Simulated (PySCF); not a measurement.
## GeH4O

GeH4O is a small molecule, neutral, singlet. The structure, one conformer, was relaxed in the gas phase by PBE0-D3(BJ)/def2-SVP. No frequency run checks that it is a minimum.

SMILES: [OH][GeH3]

```xyz
6

Ge    0.294   -0.267   -0.014
O    -0.716    1.193    0.156
H    -0.379   -1.471    0.680
H     0.521   -0.593   -1.505
H     1.612    0.100    0.677
H    -1.588    1.087   -0.237
```
(Å; atoms numbered from 1)

Shieldings: GIAO PBE0/pcSseg-2. Shifts are against computed references at the same level: H TMS (σ 31.24 ppm). Core levels by delta-SCF with SCAN, pcX-2 on the ionised atom and pcseg-1 elsewhere, spin-free X2C; from the vacuum level, for chosen atoms.

**Question.** Give the NMR and core-level values of the distinct atoms.

**Answer.** 
| atoms | bonded to | σ (ppm) | δ (ppm) | core level (eV) |
| --- | --- | --- | --- | --- |
| Ge1 | 1 O + 3 H | 1414.9 | - | - |
| O2 | 1 Ge + 1 H | 341.6 | - | 1s 538.19 |
| H3 H4 H5 | 1 Ge | 26.14 | 5.10 | - |
| H6 | 1 O | 31.88 | -0.64 | - |

Values are those of this one static structure, with the three H of a rotating XH3 group averaged; atoms that internal rotation interchanges would show their mean in an NMR spectrum.

**Question.** By CAM-B3LYP/def2-SVPD (TDDFT singlets, Tamm-Dancoff triplets, ionisation by delta-SCF), where does absorption start, and what does vertical ionisation take?

**Answer.** The lowest singlet lies at 6.78 eV (f 0.008), the strongest of the first 6 at 8.69 eV (f 0.071), the lowest triplet at 6.36 eV; vertical ionisation takes 11.13 eV.

Shieldings and excitations lack spin-orbit coupling, which matters at and next to atoms heavier than Zn.

The 3 runs behind this took 22 s in all, one thread each of Intel Xeon Platinum 8488C on a shared host, launched as `OMP_NUM_THREADS=1 python cluster_run.py task.json out`.
